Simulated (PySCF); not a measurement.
Spinor energies of Md(89+) (mendelevium, charge +89)

Start: [Ne] 3s2. Calculated with PySCF 2.14 in an even-tempered Gaussian basis (17 s from 41 bohr⁻², ratio 2.4; 15 p from 53 bohr⁻², ratio 2.4; 4 d from 170 bohr⁻², ratio 2.6; 4 f from 250 bohr⁻², ratio 2.6): generalised Hartree-Fock with the X2C-1e Hamiltonian and a Gaussian nucleus; one run each with spin-orbit coupling (SO) switched off, then screened by Boettger's factors.

```tsv
spinor shell	electrons	ε, spin-free (eV)	ε, screened SO (eV)	weight of nominal j (screened SO)	rms radius, screened SO (bohr)
1s1/2	2	-156153.2	-156045.0	1.000	0.0131
2s1/2	2	-37711.9	-37684.4	1.000	0.0527
2p1/2	2	-32080.4	-36845.2	1.000	0.0437
3s1/2	2	-15258.1	-15253.1	1.000	0.128
```

Problem. Where does 2p3/2 lie, and what is the 2p spin-orbit splitting (screened SO)?

Solution. At -30539.6 eV, 6305.6 eV above 2p1/2.

| quantity | spin-free | screened SO |
| --- | --- | --- |
| E (hartree) | -23689.09744 | -23816.67101 |
| M_J | 0 | 0 |
| ⟨J²⟩ | 0.000 | 0.000 |
| ⟨L²⟩ | 0.000 | 0.155 |
| ⟨S²⟩ | 0.000 | 0.155 |

Breit and QED terms are absent; they matter most for the inner s and p1/2 levels.

Densities and radii are taken from the X2C orbitals without a picture-change correction, which distorts them close to the nucleus.

Without spin-orbit coupling the j labels of p, d and f shells carry no meaning; the spin-free column gives the mean over the occupied spinors of each nl shell.
